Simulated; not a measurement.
Computed with an electronic-structure code on PBE0-D4/def2-TZVP structures; ΔE is electronic, products minus reactants. CCSD(T)/CBS is the MP2 limit (def2-TZVPP, def2-QZVPP) plus CCSD(T) − MP2 in def2-TZVPP, frozen cores. This one scheme is used for every species. DFT in def2-TZVPP. Each species was taken in one conformer, which may not be the lowest.

Consider the ligand exchange at the Al–F bond: `C[S][Al]([F])[F]` + NH₃ → `C[S][Al]([NH2])[F]` + H–F.

`C[S][Al]([F])[F]`:

Z-matrix (Å, degrees):
```
C
S 1 1.828
H 1 1.088 2 112.1
H 1 1.089 2 108.4 3 120.8
H 1 1.089 2 108.1 3 -120.6
Al 2 2.143 1 100.8 3 -2.5
F 6 1.642 2 120.3 1 0.4
F 6 1.637 2 120.9 1 -179.7
```

NH₃:

```xyz
4

N    -0.027   -0.277    0.045
H     0.267    0.214    0.881
H     0.659   -0.078   -0.673
H    -0.899    0.141   -0.254
```

`C[S][Al]([NH2])[F]`:

Cartesian coordinates in Å:
```
C -1.804 0.472 -1.114
S -0.737 1.186 0.186
Al 0.765 -0.357 0.386
N 2.116 -0.229 1.495
F 0.623 -1.713 -0.548
H -1.485 -0.530 -1.396
H -2.824 0.431 -0.734
H -1.769 1.120 -1.988
H 2.289 0.553 2.104
H 2.826 -0.933 1.610
```

H–F:

Z-matrix (Å, degrees):
```
F
H 1 0.920
```

| level | ΔE (kJ/mol) |
| --- | --- |
| PBE0-D4 | 86.3 |
| ωB97M-V | 90.4 |
| PBE | 90.8 |
| r2SCAN | 93.7 |
| MP2/def2-TZVPP | 88.2 |
| HF/def2-QZVPP | 99.9 |
| SCS-MP2/def2-QZVPP | 91.8 |
| MP2/CBS(def2) | 88.2 |

Q: What does CCSD(T)/CBS give? (Estimate.)

A: the program gave: +89.2 kJ/mol. The listed levels differ from it by -2.9, 1.2, 1.6, 4.5, -1.0, 10.7, 2.6, -1.0 kJ/mol.

Largest T1 diagnostic among the species: 0.012.

The D4 term adds −4.2 kJ/mol with B3LYP and −2.4 kJ/mol with PBE0; it sums over pairs of atoms, weighted by their polarisabilities, and B3LYP, whose exchange is more repulsive, gets the larger term. In def2-TZVPP, CCSD(T) changes the Hartree–Fock value by −8.5 kJ/mol (the triples alone add −1.1 kJ/mol) and MP2 changes it by −9.6 kJ/mol.

B3LYP here is the variant with VWN-RPA as its local correlation; programs differ in this.

CCSD(T)/CBS has its own doubt, a few kJ/mol and more with outer-core shells, so smaller differences from it don't rank the levels.

Wall times of runs on species here (2 to 10 atoms): B97M-V/def2-TZVPP single point (3 runs), 0.45 to 22 s each on 2 threads; PBE0-D4/def2-TZVPP single point (4 runs), 0.15 to 7.5 s each on 2 to 4 threads; wB97M-V/def2-TZVPP single point (4 runs), 0.55 to 27 s each on 2 to 4 threads; PBE0-D4/def2-TZVP vibrational analysis (3 runs), 1.2 s to 4.4 min each on 2 threads; MP2/def2-QZVPP single point (2 runs), 17 to 42 s each on 2 to 4 threads; CCSD(T)/def2-TZVPP single point (4 runs), 0.25 s to 4.2 min each on 2 to 4 threads. They ran on AMD EPYC 7R13 or Arm Neoverse V2 (where recorded). Some hosts were shared, so the times are rough. The program was a development build.
